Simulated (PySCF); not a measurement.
# Broadened absorption spectrum of C4H3F3O2

Compound: C4H3F3O2.
Bonds: O1–C2 (double), C2–O3, O3–C4, C4–C5, C5–F6, C5–C7 (double), C7–F8, C7–F9. Hydrogens: H10 on C2; H11, H12 on C4.

Level of theory: TDDFT B3LYP/def2-SVPD, vertical, gas phase, core orbitals frozen in the response in PySCF. One conformer (not necessarily the lowest) at the GFN2-xTB geometry, without solvent, vibrations or thermal averaging. Torsions of this conformer, `[O:1]=[CH:2][O:3][CH2:4][C:5]([F:6])=[C:7]([F:8])[F:9]`: O1–C2–O3–C4 0°, C2–O3–C4–C5 67°, O3–C4–C5–F6 60°.

Computed states:

```tsv
state	E (eV)	f
S1	5.61	0.0018
S2	6.29	0.0046
S3	6.58	0.012
S4	6.86	0.111
S5	7.11	0.028
S6	7.40	0.038
S7	7.63	0.141
S8	7.90	0.0078
```

Broadening: Gaussians 0.5 eV wide at half height, area fixed by f = 4.319×10⁻⁹ ∫ε dν̃. The cross-section is σ = 3.8235×10⁻²¹ ε cm², given in Mb (10⁻¹⁸ cm²). The width is an assumption, not a result. The curve ends short of the highest state used, and states not computed would add to its high-energy end.

**Question.** Give the broadened spectrum and its maxima.

**Answer.** 
| E (eV) | σ (Mb) |
| --- | --- |
| 4.86 | 0.00 |
| 4.92 | 0.00 |
| 4.97 | 0.00 |
| 5.03 | 0.01 |
| 5.09 | 0.02 |
| 5.14 | 0.03 |
| 5.20 | 0.06 |
| 5.26 | 0.10 |
| 5.31 | 0.14 |
| 5.37 | 0.20 |
| 5.43 | 0.26 |
| 5.48 | 0.31 |
| 5.54 | 0.35 |
| 5.60 | 0.38 |
| 5.65 | 0.37 |
| 5.71 | 0.35 |
| 5.77 | 0.33 |
| 5.82 | 0.31 |
| 5.88 | 0.32 |
| 5.94 | 0.38 |
| 5.99 | 0.48 |
| 6.05 | 0.66 |
| 6.11 | 0.94 |
| 6.16 | 1.24 |
| 6.22 | 1.74 |
| 6.28 | 2.42 |
| 6.33 | 3.21 |
| 6.39 | 4.53 |
| 6.45 | 6.40 |
| 6.50 | 8.47 |
| 6.56 | 11.58 |
| 6.62 | 15.26 |
| 6.67 | 18.52 |
| 6.73 | 22.25 |
| 6.79 | 25.23 |
| 6.84 | 26.79 |
| 6.90 | 27.33 |
| 6.96 | 26.52 |
| 7.01 | 25.09 |
| 7.07 | 23.02 |
| 7.13 | 21.26 |
| 7.18 | 20.46 |
| 7.24 | 20.66 |
| 7.30 | 22.26 |

Maxima: 221 nm (5.62 eV), ε about 99, made up of S1 (98%); 180 nm (6.89 eV), ε about 7200, made up of S4 (82%) and S5 (12%) (ε in L mol⁻¹ cm⁻¹; maxima over ε = 5, shares over 10%). At its high-energy end, 7.30 eV, the curve is still rising (ε about 5800, from S4, S5, S6 and S7).

**Question.** On this curve, what absorbance would a 10⁻⁴ mol/L sample give at 248 nm over a 1 cm path?

**Answer.** 248 nm is 4.999 eV, where ε is about 1.6 L mol⁻¹ cm⁻¹, so A = ε c l ≈ 0.00016 (Beer–Lambert, with the gas-phase spectrum and the assumed width).

**Question.** Coming from long wavelengths, where does ε first pass 100 L mol⁻¹ cm⁻¹?

**Answer.** At about 209 nm (5.94 eV), 0.33 eV above S1.

**Question.** What would ε be at 6.89 eV, the highest of these maxima, with half the width (0.25 eV)?

**Answer.** About 11800 L mol⁻¹ cm⁻¹ against 7150, a factor of about 1.7; a lone state at its own centre would give exactly 2.

Hardware: one thread, Arm Neoverse N1, no GPU, shared host. Cost: 73 s wall (with the writing of density and orbital grids).
